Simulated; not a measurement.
Polarisabilities and homonuclear dispersion coefficients (atomic units). Code: a radial shooting solver on a logarithmic mesh with Libxc functionals. Model: non-relativistic Kohn-Sham, LDA (Slater exchange, Perdew-Wang correlation), spin-unpolarised, spherical densities, point nucleus. Response by self-consistent Sternheimer equations with the Hartree and adiabatic LDA kernel. For heavy and open-shell atoms this level of theory can miss by tens of per cent. "Uncoupled" leaves out the induced potential. Quadrupole and octupole values are given only where no p, d or f shell is open. The Sternheimer factor gamma scales a distant field gradient at the nucleus by 1 - gamma.

species      configuration  alpha1 (bohr^3)  alpha1, uncoupled  alpha2 (bohr^5)  alpha3 (bohr^7)     C6      C8  Sternheimer gamma  recommended alpha1
As       [Ar] 3d10 4s2 4p3            36.12              52.82                -                -  312.7       -                  -            30 +/- 1
Ni            [Ar] 3d8 4s2            45.95              83.36                -                -  364.1       -                  -            49 +/- 3
Ti3+              [Ar] 3d1            2.317              3.324                -                -  6.022       -                  -                   -
Ru+               [Kr] 4d7            15.79              23.96                -                -  100.3       -                  -                   -
Ge+      [Ar] 3d10 4s2 4p1            18.94              30.38                -                -  109.3       -                  -                   -
C             [He] 2s2 2p2            14.48              19.38                -                -  59.80       -                  -        11.3 +/- 0.4
In+          [Kr] 4d10 5s2            26.33              51.27            149.1             1544  181.4    5983              -17.7                   -
Sn3+         [Kr] 4d10 5s1            9.548              15.21            26.14            155.2  37.67   629.8              -17.9                   -
Rb                [Kr] 5s1            300.4              379.7             8536           314400   4274  680100              -24.3       319.8 +/- 0.3
Te3+     [Kr] 4d10 5s2 5p1            11.29              20.71                -                -  59.61       -                  -                   -

Recommended values: Schwerdtfeger and Nagle, table of static dipole polarisabilities (2023 update), measured or computed.

Beside tabulated values, note that relativity, absent from the non-relativistic runs, is large for the heavy elements, and spin-unpolarised runs miss the spin-polarisation part of the exchange energy of open shells.

Cost: 10 timed runs behind this needed 0.14 to 0.58 s of wall time each (median 0.48 s), on one thread (processor not recorded).
